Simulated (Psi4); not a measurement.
Someone meant to run Psi4 1.11 with TPSS/def2-SVP on Ag2, singlet, at a GFN2-xTB geometry (such geometries of metal compounds can be far from the true shape) (core potentials on Ag).

Input for Psi4:
```
memory 2 GB

molecule {
0 1
  Ag   -0.00000000   -0.00000000   -1.29645102
  Ag    0.00000000    0.00000000    1.29645102
}

set basis def2-svp

energy('tpsss')
print_variables()
```

What the program printed (banner, timings and long lists left out):

```
Traceback (most recent call last):
  File "psi4", line 375, in <module>
  File "<string>", line 22, in <module>
  File "site-packages/psi4/driver/driver.py", line 461, in energy
  File "site-packages/psi4/driver/task_planner.py", line 255, in task_planner
  File "site-packages/psi4/driver/driver_util.py", line 222, in negotiate_derivative_type
  File "site-packages/psi4/driver/driver_util.py", line 358, in highest_analytic_derivative_available

psi4.driver.p4util.exceptions.MissingMethodError: Method=tpsss is not available for any derivative level. Did you mean? tpss0 tpssh tpss tpss-d ptpss

Printing out the relevant lines from the Psithon --> Python processed input file:
      Ag   -0.00000000   -0.00000000   -1.29645102
      Ag    0.00000000    0.00000000    1.29645102
    """)
    core.IO.set_default_namespace("")
    core.set_global_option("BASIS", "def2-svp")
--> energy('tpsss')
    print_variables()

!----------------------------------------------------------------------------------!
!                                                                                  !
!  Method=tpsss is not available for any derivative level. Did you mean? tpss0     !
!     tpssh tpss tpss-d ptpss                                                      !
!                                                                                  !
!----------------------------------------------------------------------------------!
```

Task: Why isn't this the intended calculation, and what should change?

Result: The functional is misspelt as tpsss. The program stops before any SCF cycle: `psi4.driver.p4util.exceptions.MissingMethodError: Method=tpsss is not available for any derivative level. Did you mean? tpss0 tpssh tpss tpss-d ptpss`. Mend: type tpss.
```diff
-energy('tpsss')
+energy('tpss')
 print_variables()
```
The mended run converges to -293.81413 Eh.
